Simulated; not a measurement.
Be II, configuration [He] 3d1 (not the ground configuration).

Method: scalar-relativistic Kohn-Sham, XLYP, spin-polarised, spherical densities, finite nucleus; open shells are filled with parallel spins first; Fermi nuclear charge, rms radius 2.519 fm; computed with a radial shooting solver on a logarithmic mesh with Libxc functionals.

Energy parts (hartree):
part                     energy
total                 -13.89209
kinetic                13.85398
electron-nucleus      -30.40611
Hartree                 5.07326
exchange-correlation   -2.41322

Orbitals (lengths in bohr, moments of r in powers of bohr; <r^-3> diverges for s and p1/2; r(max) is where P^2 peaks):
orbital  occ.  eigenvalue (hartree)  r(max)   <r^-3>
1s up       1              -4.65911  0.2646        -
1s down     1              -4.65909  0.2646        -
3d up       1              -0.16067   4.373  0.02035

The highest occupied level is 3d up at -4.372 eV. The electron density at the nucleus is 35.23 e/bohr^3 (large components only). The density falls to 0.001 e/bohr^3 at r = 4.23 bohr.

Run time: the calculation behind this needed 0.44 s (wall time) on one thread (processor not recorded).
